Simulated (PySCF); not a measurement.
C$_{3}$H$_{7}$, charge +1, singlet, geometry from GFN2-xTB (a state made from the parent by changing its charge). Base run: BLYP/6-31G run with PySCF.

Here is a job for PySCF.
```python
from pyscf import gto, scf, dft

mol = gto.Mole()
mol.atom = '''
    C     1.247020    0.221980    0.190729
    C     0.032155   -0.279220   -0.356409
    C    -1.275070    0.021593    0.120178
    H     1.914255   -0.617450    0.440331
    H     1.122607    0.886622    1.042594
    H     1.838360    0.704933   -0.602505
    H     0.109284   -0.948985   -1.211328
    H    -1.814319   -0.913696    0.336031
    H    -1.890215    0.408688   -0.706805
    H    -1.304604    0.693774    0.974696
'''
mol.basis = '6-31g'
mol.charge = 1
mol.spin = 0
mol.verbose = 4
mol.symmetry = True
mol.build()

mf = dft.RKS(mol)
mf.xc = 'blyp'
mf.kernel()
mf.analyze()
```

The base run was repeated with changes; each row names its change, and settings that it needs were set with it.

| change | ΔE vs base (mEh) | point group used | SCF cycles |
|---|---|---|---|
| base | 0.000 | C2v | 8 |
| symmetry_subgroup = Cs | 0.000 | Cs | 8 |
| irrep_nelec = A1:12 B1:10 B2:2 | 1033.5 | C2v | 9 |
| symmetry = off | 0.000 | C1 | 8 |
| irrep_nelec = A1:12 A2:4 B1:6 B2:2 | 1044.7 | C2v | 9 |
| irrep_nelec = A1:14 B1:8 B2:2 | 951.4 | C2v | 9 |
| symmetry_subgroup = C2 | 0.000 | C2 | 8 |
| irrep_nelec = A1:10 A2:2 B1:10 B2:2 | 1002.2 | C2v | 12 |
